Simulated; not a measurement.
Results of a calculation; reference values are marked as such.
Q: Pa V, configuration [Rn] 5f1. Code: a radial shooting solver on a logarithmic mesh with Libxc functionals. Model: Dirac Kohn-Sham, revPBE, spin-unpolarised, spherical densities, point nucleus; open shells are shared between the two j in proportion to 2j + 1. Some entries of the table are withheld. Estimate them.

| orbital | occ. | eigenvalue (eV) | <r> (bohr) |
|---|---|---|---|
| 1s1/2 | 2 | -112834.1 | 0.01386 |
| 2s1/2 | 2 | -21015.05 | 0.05744 |
| 2p1/2 | 2 | -20251.71 | 0.04660 |
| 2p3/2 | 4 | -16624.34 | 0.05670 |
| 3s1/2 | 2 | -5312.502 | 0.1495 |
| 3p1/2 | 2 | (1) | 0.1406 |
| 3p3/2 | 4 | (2) | 0.1588 |
| 3d3/2 | 4 | -3587.343 | 0.1370 |
| 3d5/2 | 6 | -3417.395 | 0.1424 |
| 4s1/2 | 2 | -1371.710 | 0.3256 |
| 4p1/2 | 2 | -1216.888 | (3) |
| 4p3/2 | 4 | -1000.855 | (4) |
| 4d3/2 | 4 | -754.4193 | (5) |
| 4d5/2 | 6 | -714.5917 | (6) |
| 4f5/2 | 6 | -391.1069 | 0.3596 |
| 4f7/2 | 8 | -380.8385 | 0.3651 |
| 5s1/2 | 2 | -331.2019 | 0.6822 |
| 5p1/2 | 2 | -271.7674 | 0.7111 |
| 5p3/2 | 4 | -221.4226 | 0.7896 |
| 5d3/2 | 4 | -134.5679 | 0.8877 |
| 5d5/2 | 6 | -127.0968 | 0.9155 |
| 6s1/2 | 2 | -80.9806 | 1.481 |
| 6p1/2 | 2 | -63.3185 | 1.632 |
| 6p3/2 | 4 | -54.1773 | 1.821 |
| 5f5/2 | 0.428571 | -38.1652 | 1.376 |
| 5f7/2 | 0.571429 | -37.3137 | 1.403 |

A: 
(1) 3p1/2 eigenvalue (eV): -4967.112
(2) 3p3/2 eigenvalue (eV): -4133.725
(3) 4p1/2 <r> (bohr): 0.3242
(4) 4p3/2 <r> (bohr): 0.3605
(5) 4d3/2 <r> (bohr): 0.3578
(6) 4d5/2 <r> (bohr): 0.3688

Time and hardware: the run behind this took 0.2 s on one thread of Arm Neoverse V2. The host was shared with other jobs.
